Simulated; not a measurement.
Start from `OB(S)Cl` and change one atom or group to get `OB(Cl)CF`.

PBE0-D4/def2-TZVP geometries, multiplicity 1. Each molecule was computed in one conformer, which needn't be the lowest.

| property | `OB(S)Cl` |
| --- | --- |
| size of the dipole moment (ωB97M-V/def2-TZVPP) / D | 1.62 |
| zero-point energy (PBE0-D4/def2-TZVP) / kJ/mol | 79.5 |
| HOMO–LUMO gap (ωB97M-V/def2-TZVPP) / eV | 12.14 |
| size of the dipole moment (PBE/def2-TZVPP) / D | 1.61 |
| HOMO–LUMO gap (B3LYP/def2-TZVPP) / eV | 7.42 |
| LUMO energy (PBE/def2-TZVPP) / eV | -1.03 |

(1) Give the same properties after the change, and the shifts. (Best estimate.)

Answers

(1) The calculation gave: 
```
                                          property  `OB(Cl)CF`  shift
size of the dipole moment (ωB97M-V/def2-TZVPP) / D        3.44   1.82
    zero-point energy (PBE0-D4/def2-TZVP) / kJ/mol       132.3   52.8
           HOMO–LUMO gap (ωB97M-V/def2-TZVPP) / eV       12.73   0.59
    size of the dipole moment (PBE/def2-TZVPP) / D        3.30   1.69
             HOMO–LUMO gap (B3LYP/def2-TZVPP) / eV        8.16   0.74
                 LUMO energy (PBE/def2-TZVPP) / eV       -1.23  -0.20
```

With PBE0 the HOMO falls by 0.93 eV and the LUMO falls by 0.16 eV, so the gap widens by about 0.77 eV. PBE moves the HOMO by -0.65 eV and ωB97M-V by -1.07 eV. The zero-point energy changes by 52.8 kJ/mol with +6 modes. Dipoles are sizes alone; their direction can turn.

B3LYP here is the variant with VWN-RPA as its local correlation; programs differ in this.

Positive LUMOs are unbound, so they and the gaps depend on the basis.

Wall times of runs on species here (6 to 8 atoms): PBE0-D4/def2-TZVPP single point (2 runs), 2.7 to 3 s each; B97M-V/def2-TZVPP single point (2 runs), 9 to 10 s each; wB97M-V/def2-TZVPP single point (2 runs), 9.5 to 12 s each; PBE0-D4/def2-TZVP relaxation (2 runs), 20 to 34 s each; PBE0-D4/def2-TZVP vibrational analysis (2 runs), 72 s to 2 min each. They ran on 2 threads of Arm Neoverse V2 (where recorded). Some hosts were shared, and the program was a development build.
